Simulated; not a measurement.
Born–Oppenheimer molecular dynamics of C3H9BFOP (16 atoms, charge 0, multiplicity 1). It starts from a relaxed structure.

The calculation used RKS PBE-D4/STO-3G.

```
ensemble        : NVT, Langevin thermostat
time step       : 0.5 fs
steps asked     : 213
set temperature : 300 K
friction        : 0.001 /fs
seed            : 635425
```

Frames 5 fs apart, positions in Å, forces in eV/Å.

Velocities at 40 fs (Å/ps):

```
C 3.38 1.39 1.20
C 0.91 1.33 6.34
C 1.03 -0.49 0.90
O 4.00 3.74 3.95
B -1.94 -3.14 -2.14
F -3.84 -4.08 -1.49
P 0.93 1.37 -0.90
H -4.97 -9.48 -4.72
H 5.42 6.11 -9.14
H 6.77 20.87 -7.24
H 20.39 0.00 -1.79
H -3.51 -7.80 17.38
H -3.92 1.19 5.98
H -5.04 -22.50 -10.58
H 4.00 -1.98 -8.41
H -0.48 -14.79 6.32
```

```xyz
16
Properties=species:S:1:pos:R:3:forces:R:3 time_fs=40 energy_less_start_eV=0.269 T=127
C 0.365 -1.648 -0.418 -1.21 -1.12 -0.78
C -0.021 -0.261 0.098 0.33 0.83 1.89
C 1.368 0.463 0.321 1.50 0.90 0.16
O 2.433 -0.424 0.939 -1.35 0.55 0.33
B -1.091 0.616 -0.683 -0.07 -0.76 -0.77
F -1.520 0.139 -1.849 -0.16 0.22 -0.08
P -1.619 2.293 -0.029 -0.14 0.77 0.30
H -0.446 -2.381 -0.232 0.05 0.03 -0.15
H 0.583 -1.647 -1.505 -0.06 0.10 0.08
H 1.260 -1.999 0.102 0.60 0.00 0.33
H -0.477 -0.326 1.133 0.43 -0.48 -0.41
H 1.789 0.751 -0.689 -0.09 -0.22 0.51
H 1.296 1.432 0.926 -0.32 -0.72 -0.44
H 2.000 -0.560 1.899 0.40 0.08 -0.75
H -1.557 1.958 1.348 -0.04 -0.05 -0.15
H -3.029 2.140 -0.113 0.15 -0.12 -0.06
16
Properties=species:S:1:pos:R:3:forces:R:3 time_fs=45 energy_less_start_eV=0.186 T=170
C 0.370 -1.652 -0.421 0.68 -0.03 0.04
C -0.010 -0.247 0.137 0.48 -0.46 -0.22
C 1.385 0.465 0.337 0.72 -0.68 0.09
O 2.445 -0.402 0.957 -0.41 0.43 -0.98
B -1.101 0.595 -0.699 0.30 -0.13 0.27
F -1.539 0.118 -1.858 0.01 0.07 0.03
P -1.615 2.303 -0.034 -0.08 0.25 -0.38
H -0.421 -2.399 -0.272 -0.07 -0.26 0.19
H 0.591 -1.600 -1.503 -0.05 0.03 -0.08
H 1.340 -1.920 0.102 -0.84 -0.13 -0.39
H -0.380 -0.379 1.165 -0.39 -0.16 0.43
H 1.811 0.726 -0.645 0.18 0.24 -0.40
H 1.244 1.380 0.918 -0.09 0.94 0.49
H 1.994 -0.664 1.839 -0.37 -0.03 0.66
H -1.535 1.931 1.317 0.02 -0.12 0.32
H -3.007 2.061 -0.098 -0.10 0.05 -0.06
16
Properties=species:S:1:pos:R:3:forces:R:3 time_fs=50 energy_less_start_eV=0.292 T=121
C 0.379 -1.657 -0.425 -0.85 0.56 -0.67
C 0.010 -0.243 0.173 -0.45 -1.60 -0.15
C 1.414 0.465 0.357 -0.52 1.45 0.05
O 2.445 -0.375 0.970 -0.21 -0.52 0.61
B -1.107 0.572 -0.711 0.62 0.45 1.04
F -1.558 0.097 -1.866 0.20 -0.03 0.26
P -1.611 2.316 -0.038 -0.12 -0.62 0.04
H -0.388 -2.451 -0.280 0.25 0.36 0.06
H 0.591 -1.545 -1.508 -0.10 -0.21 0.07
H 1.316 -1.891 0.069 0.81 -0.78 0.31
H -0.348 -0.465 1.231 -0.06 0.53 -0.77
H 1.852 0.737 -0.646 -0.27 0.08 0.46
H 1.192 1.419 0.954 0.55 -0.48 -0.47
H 1.959 -0.737 1.834 0.23 0.46 -0.50
H -1.513 1.893 1.325 -0.02 0.14 -0.33
H -2.992 1.995 -0.097 -0.08 0.21 -0.02
16
Properties=species:S:1:pos:R:3:forces:R:3 time_fs=55 energy_less_start_eV=0.295 T=118
C 0.385 -1.651 -0.435 1.51 -0.14 0.46
C 0.027 -0.262 0.199 -0.11 -0.51 -1.89
C 1.433 0.483 0.378 -1.09 0.12 -0.33
O 2.444 -0.352 0.986 0.72 -0.40 0.06
B -1.101 0.559 -0.704 0.41 0.30 0.30
F -1.576 0.080 -1.871 0.63 0.25 1.16
P -1.606 2.325 -0.041 -0.19 -0.91 -0.53
H -0.339 -2.454 -0.269 -0.64 -0.07 -0.03
H 0.577 -1.528 -1.516 -0.09 -0.18 -0.05
H 1.357 -1.999 0.044 -0.77 0.34 -0.54
H -0.355 -0.457 1.208 -0.33 0.13 0.64
H 1.855 0.771 -0.599 0.04 0.09 -0.50
H 1.237 1.420 0.929 -0.01 0.62 0.51
H 1.930 -0.745 1.785 -0.15 -0.01 0.47
H -1.507 1.866 1.288 0.01 0.09 0.30
H -2.988 1.980 -0.101 0.04 0.26 -0.02
16
Properties=species:S:1:pos:R:3:forces:R:3 time_fs=60 energy_less_start_eV=0.297 T=117
C 0.406 -1.650 -0.441 -1.37 -0.88 -0.66
C 0.041 -0.291 0.196 -0.50 1.15 0.04
C 1.431 0.508 0.391 -0.38 0.84 -0.55
O 2.452 -0.333 1.005 0.11 -0.36 0.30
B -1.086 0.554 -0.689 -0.05 -0.03 -0.50
F -1.586 0.070 -1.860 0.86 0.45 1.62
P -1.603 2.327 -0.045 0.37 -1.01 -0.04
H -0.377 -2.427 -0.267 0.06 0.42 -0.15
H 0.536 -1.547 -1.536 -0.05 0.02 0.07
H 1.321 -2.074 -0.053 1.09 -0.09 0.56
H -0.399 -0.416 1.240 0.45 -0.14 -0.80
H 1.851 0.808 -0.616 -0.22 -0.24 0.38
H 1.299 1.489 0.962 -0.34 -0.61 -0.20
H 1.898 -0.738 1.788 0.26 0.12 0.04
H -1.501 1.858 1.296 -0.10 0.29 -0.08
H -2.985 2.029 -0.111 -0.18 0.06 -0.02
16
Properties=species:S:1:pos:R:3:forces:R:3 time_fs=65 energy_less_start_eV=0.271 T=136
C 0.413 -1.666 -0.455 0.49 -0.60 -0.14
C 0.050 -0.303 0.185 0.57 1.80 -1.30
C 1.421 0.543 0.395 -0.26 -1.46 0.07
O 2.464 -0.317 1.028 -0.28 0.25 -0.24
B -1.072 0.551 -0.683 -0.19 0.01 -0.05
F -1.585 0.068 -1.832 0.66 0.24 0.96
P -1.598 2.321 -0.051 0.17 -0.70 -0.13
H -0.428 -2.349 -0.279 0.00 -0.54 0.18
H 0.486 -1.569 -1.556 0.19 0.11 0.01
H 1.396 -2.115 -0.082 -1.18 0.63 -0.17
H -0.376 -0.418 1.181 -0.25 -0.44 0.90
H 1.814 0.805 -0.606 0.27 0.20 -0.20
H 1.277 1.481 0.977 -0.40 0.22 0.11
H 1.915 -0.721 1.816 0.09 0.19 0.01
H -1.519 1.903 1.302 -0.08 0.14 0.03
H -3.006 2.100 -0.120 0.21 -0.06 -0.05
16
Properties=species:S:1:pos:R:3:forces:R:3 time_fs=70 energy_less_start_eV=0.217 T=165
C 0.413 -1.691 -0.474 -2.13 1.33 -0.67
C 0.062 -0.282 0.159 -0.13 -0.33 0.83
C 1.409 0.553 0.400 0.02 -0.88 0.16
O 2.471 -0.298 1.048 -0.49 0.72 -0.62
B -1.063 0.549 -0.680 -0.09 0.54 1.11
F -1.578 0.068 -1.795 0.09 -0.27 -0.33
P -1.591 2.310 -0.060 0.38 -0.16 -0.23
H -0.457 -2.351 -0.268 0.52 -0.25 0.00
H 0.471 -1.574 -1.573 0.24 -0.17 -0.01
H 1.343 -2.078 -0.096 1.00 -0.54 0.57
H -0.369 -0.499 1.205 0.44 0.36 -1.04
H 1.815 0.835 -0.610 0.10 0.10 0.50
H 1.167 1.489 0.994 0.20 -0.35 -0.28
H 1.955 -0.677 1.867 -0.15 0.18 0.03
H -1.557 1.988 1.312 0.03 -0.09 0.12
H -2.996 2.163 -0.141 -0.03 -0.19 -0.13
16
Properties=species:S:1:pos:R:3:forces:R:3 time_fs=75 energy_less_start_eV=0.184 T=176
C 0.392 -1.696 -0.499 1.16 0.48 0.60
C 0.073 -0.265 0.138 0.41 -1.28 -1.27
C 1.394 0.544 0.409 0.47 -0.46 0.13
O 2.467 -0.272 1.058 -0.70 0.39 0.02
B -1.054 0.558 -0.657 -0.17 0.36 0.85
F -1.569 0.064 -1.763 -0.11 -0.32 -0.61
P -1.581 2.298 -0.072 0.15 0.34 0.28
H -0.403 -2.425 -0.259 -0.16 0.08 -0.13
H 0.511 -1.613 -1.596 0.03 -0.19 0.04
H 1.363 -2.094 -0.042 -0.98 0.55 -0.60
H -0.310 -0.525 1.114 -0.62 0.07 1.35
H 1.850 0.895 -0.539 0.08 0.00 -0.25
H 1.095 1.456 0.979 0.21 0.14 0.32
H 1.972 -0.595 1.923 0.11 0.19 -0.29
H -1.598 2.058 1.333 0.06 -0.14 -0.32
H -2.989 2.184 -0.199 0.06 -0.19 -0.11
16
Properties=species:S:1:pos:R:3:forces:R:3 time_fs=80 energy_less_start_eV=0.236 T=144
C 0.382 -1.689 -0.515 -0.52 0.03 -0.43
C 0.086 -0.275 0.105 -0.95 -1.09 1.61
C 1.394 0.529 0.419 0.49 1.13 -0.34
O 2.455 -0.240 1.064 0.18 -0.06 -0.10
B -1.047 0.578 -0.620 -0.24 -0.78 -0.69
F -1.560 0.057 -1.738 0.01 0.14 0.08
P -1.570 2.289 -0.082 -0.14 0.99 -0.06
H -0.373 -2.474 -0.289 -0.25 0.58 -0.07
H 0.553 -1.694 -1.612 -0.13 0.29 0.17
H 1.286 -2.045 -0.049 1.31 -0.38 0.45
H -0.326 -0.495 1.165 0.36 0.18 -1.15
H 1.893 0.945 -0.495 -0.32 -0.26 -0.07
H 1.066 1.433 1.015 0.22 -0.25 -0.01
H 1.992 -0.493 1.948 -0.15 -0.20 0.42
H -1.640 2.091 1.310 -0.01 -0.23 0.16
H -2.968 2.154 -0.294 0.14 -0.08 0.03
16
Properties=species:S:1:pos:R:3:forces:R:3 time_fs=85 energy_less_start_eV=0.310 T=108
C 0.380 -1.682 -0.530 1.68 -0.73 0.66
C 0.087 -0.301 0.094 -0.02 0.98 -0.16
C 1.400 0.532 0.424 -0.54 0.72 -0.32
O 2.445 -0.209 1.071 0.66 -1.06 1.21
B -1.047 0.583 -0.596 0.34 -1.38 -1.19
F -1.549 0.053 -1.714 -0.22 0.20 -0.07
P -1.558 2.287 -0.090 0.02 1.18 0.35
H -0.411 -2.422 -0.323 -0.16 0.00 0.17
H 0.562 -1.704 -1.618 -0.07 0.45 -0.15
H 1.348 -2.034 -0.035 -0.99 0.07 -0.53
H -0.308 -0.447 1.090 -0.46 -0.73 1.26
H 1.877 0.944 -0.488 -0.06 0.06 -0.35
H 1.078 1.392 1.064 -0.12 0.26 -0.17
H 2.007 -0.423 2.007 0.28 0.08 -0.69
H -1.686 2.070 1.306 -0.07 -0.14 -0.12
H -2.921 2.097 -0.389 -0.27 0.05 0.10
16
Properties=species:S:1:pos:R:3:forces:R:3 time_fs=90 energy_less_start_eV=0.273 T=124
C 0.399 -1.686 -0.536 -1.06 0.63 -0.80
C 0.087 -0.311 0.095 -0.24 0.54 2.64
C 1.398 0.550 0.420 -0.58 0.15 -0.18
O 2.448 -0.193 1.090 1.17 -0.35 -0.89
B -1.039 0.563 -0.594 0.54 -0.45 -0.15
F -1.540 0.048 -1.691 -0.69 -0.33 -1.12
P -1.548 2.293 -0.096 -0.52 0.63 0.20
H -0.466 -2.347 -0.324 0.38 -0.26 -0.18
H 0.549 -1.615 -1.636 -0.08 -0.05 0.26
H 1.307 -2.048 -0.084 0.96 -0.77 0.50
H -0.328 -0.520 1.155 0.49 0.03 -1.14
H 1.836 0.944 -0.535 0.00 -0.05 0.33
H 1.068 1.400 1.075 -0.04 0.27 -0.40
H 2.042 -0.365 2.006 -0.56 -0.15 0.80
H -1.746 2.018 1.282 -0.03 -0.06 -0.08
H -2.914 2.059 -0.453 0.26 0.23 0.21
16
Properties=species:S:1:pos:R:3:forces:R:3 time_fs=95 energy_less_start_eV=0.222 T=150
C 0.412 -1.682 -0.549 0.66 0.10 0.67
C 0.084 -0.308 0.136 1.29 -0.43 -0.14
C 1.384 0.571 0.416 -0.19 -0.13 0.62
O 2.465 -0.184 1.105 -0.67 0.22 0.63
B -1.017 0.535 -0.596 -0.16 0.79 0.34
F -1.541 0.038 -1.683 -0.57 -0.61 -1.30
P -1.540 2.305 -0.101 0.23 0.03 0.20
H -0.452 -2.339 -0.353 0.03 -0.31 -0.24
H 0.532 -1.545 -1.634 0.19 -0.24 -0.24
H 1.343 -2.159 -0.092 -0.93 0.63 -0.58
H -0.285 -0.611 1.107 -0.46 0.07 1.34
H 1.802 0.940 -0.547 0.19 -0.08 -0.03
H 1.048 1.472 1.015 0.23 -0.25 -0.27
H 2.021 -0.312 2.066 0.40 0.08 -1.04
H -1.806 1.957 1.243 0.05 0.03 0.15
H -2.876 2.079 -0.482 -0.31 0.11 -0.10
```

Of the whole run (106 fs, mean temperature of the second half 139 K): The mean temperature of the second half is 54 % below the set value. A run of 0.11 ps of so small a system gives no equilibrium averages. Limits of this set-up: minimal basis.

The run took 6 min on 1 thread of Intel(R) Xeon(R) 6975P-C (Granite Rapids) (shared host), peak memory 0.11 GiB.
